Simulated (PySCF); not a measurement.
## [Gd(CN)2]+: from a saddle point downhill

PySCF 2.14.0, RKS PBE, Gd lcecp-1-SVP with ECP53, C def2-SVP, N def2-SVP; non-relativistic Hamiltonian with scalar-relativistic core potentials where named; density fitting; no spin-orbit coupling. Relaxed within the symmetry of its start, the geometry (D∞h) is

```xyz
5

Gd    0.0000    0.0000    0.0000
C     0.0000    0.0000    2.3521
N     0.0000    0.0000    3.5379
C     0.0000    0.0000   -2.3521
N     0.0000    0.0000   -3.5379
```

and its lowest harmonic modes are -244, -244, 26, 26, 71, 71 cm⁻¹ (negative: unstable). It was moved along the lowest mode and relaxed again, within the group C2v that the move left.

Task: Where does it end, and how much lower?

Result: In C2v, 0.817 eV lower, after 26 steps:
```xyz
5

Gd    0.0101   -1.2709    0.0000
C    -0.0007    0.0832    1.8232
N    -0.0060    0.7508    2.8006
C    -0.0007    0.0832   -1.8232
N    -0.0060    0.7508   -2.8006
```

Task: How do the contacts change?

Result: 
```json
{"contact": "Gd1–C2 (CN)", "saddle (Å)": "2.352", "end (Å)": "2.271"}
{"contact": "Gd1–C4 (CN)", "saddle (Å)": "2.352", "end (Å)": "2.271"}
```


Task: Is the end a minimum?

Result: Yes; lowest modes 45, 121, 122, 138, 194, 401 cm⁻¹.

An lcecp potential fixes the number of 4f electrons, so in runs with it no electron can move into or out of that shell.

State: singlet in the valence, with the 4f electrons in the core potential.

Run times: 4 timed runs behind this (inputs of 5 atoms) took 14 to 92 s of wall time each, on 2 threads of Arm Neoverse V1. The hosts were shared with other jobs, which can slow a run.
